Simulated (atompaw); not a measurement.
**chlorine (Cl): PAW (atompaw) pseudisation with PBE, scalar-relativistic reference atom.**

* Element: Cl (Z = 17)
* Generator: atompaw 4.2.0.5
* Type: PAW
* Functional: PBE
* Relativity: scalar-relativistic
* Frozen core: [Ne]
* Valence charge: 7
* Reference configuration: 3s2 3p4.5 (charge +0.5)
* Partial waves: 3s (bound): rc 1.20 bohr; 3s channel at -0.2 Ry: rc 1.20 bohr; 3p (bound): rc 1.20 bohr; 3p channel at -0.35 Ry: rc 1.10 bohr
* Local potential: bessel scheme, radius 1.20 bohr
* Core correction: smooth core density matched at 1.20 bohr
* Augmentation charge: sinc compensation charge, radius 0.95 bohr; PAW radius 1.20 bohr; waves and projectors: custom rrkj vanderbiltortho

What the tests gave:

```
Cutoffs needed                                           : 25 Ry and 60 Ry (the cutoffs (Ry, on a coarse ladder) from which the occupation-weighted sum of valence levels, in a spherical-Bessel basis at the reference potential, stays within 10 and 1 mRy of its value at 400 Ry)
Ghost test                                               : no extra level below or beside the all-electron valence levels (s, p, d, f tested) (spherical-Bessel basis up to 400 Ry, 20 bohr box)
Lowest eigenvalue of the overlap operator                : 0.17 (p channel)
Overlap eigenvalues printed by atompaw (projector basis) : 0.43, 0.889, 1.54e+03, 2.61e+04
Share of each valence orbital outside the PAW sphere     : 3s 68 %, 3p 78 %
```

Generation and tests took about 0.59 s on one core of a shared server CPU.
